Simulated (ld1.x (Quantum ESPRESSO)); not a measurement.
**Ranking TM semilocal potentials for Pa (Z = 91)**

All share these settings but for the change named:

```json
{
  "Element": "protactinium",
  "Generator": "ld1.x (Quantum ESPRESSO) 7.5",
  "Type": "norm-conserving Troullier–Martins (semilocal form)",
  "Functional": "PBE",
  "Relativity": "scalar-relativistic",
  "Frozen core": "[Rn]",
  "Valence charge": "5",
  "Reference configuration": "5f2 6d1 7s0 7p0 (charge +2)",
  "Partial waves": "7s (bound, empty): rc 3.35 bohr; 7p (bound, empty): rc 4.20 bohr; 5f (bound): rc 1.10 bohr; 6d (bound): rc 2.55 bohr",
  "Local potential": "the d channel",
  "Core correction": "none"
}
```

Cutoff: the first of the cutoffs (Ry, on a coarse ladder) from which the occupation-weighted sum of valence levels, in a spherical-Bessel basis at the reference potential, stays within 10 and 1 mRy of its value at 400 Ry; the density cutoff is not measured.

The base gives 140 Ry.

Of 9 variants that were run, those that failed, showed a ghost or another fault, or gave nearly equal values are left out.

A variant can come out equal or close to the base.

(1) Rank these variants from softest to hardest (loose cutoff).
A. wave 5f (bound): rc 1.10 bohr becomes 5f (bound): rc 1.08 bohr
B. wave 5f (bound): rc 1.10 bohr becomes 5f (bound): rc 1.14 bohr
C. wave 5f (bound): rc 1.10 bohr becomes 5f (bound): rc 1.42 bohr
D. wave 5f (bound): rc 1.10 bohr becomes 5f (bound): rc 0.98 bohr

Answers

(1) C (100 Ry), B (120 Ry), A (140 Ry), D (160 Ry).

Timing: 5 timed runs behind this took 1.7 to 1.8 s of wall time each (median 1.8 s), on one thread (processor not recorded).
